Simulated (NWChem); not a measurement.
Molecule: CH3ClN2OSi; SMILES O1C=N[Si@]1(N)Cl

```xyz
9

N     -1.9554     0.2082    -0.1662
Si    -0.2960    -0.0669    -0.1201
Cl     0.6452     1.7443    -0.0852
N      0.3947    -1.3823    -1.0758
C      0.7390    -1.8455     0.0726
O      0.3727    -1.0956     1.1437
H     -2.3770     1.0968     0.0711
H     -2.6251    -0.5277    -0.3542
H      1.2920    -2.7746     0.2822
```
Atoms are numbered in this order, from 1.

Computed with NWChem. Pople sets run with spherical d functions. Structure relaxed at the PBE0/def2-SVP level. Level: B3LYP/6-31G* with SMD (1 M gas to 1 M solution), gas-phase geometry. Reactions with the solvent are ignored.

Q: Order these by “dipole in solution (D)”, lowest first: N,N-dimethylformamide; dichloromethane; anisole; toluene.

A: toluene (3.20), anisole (3.33), dichloromethane (3.43), N,N-dimethylformamide (3.51)
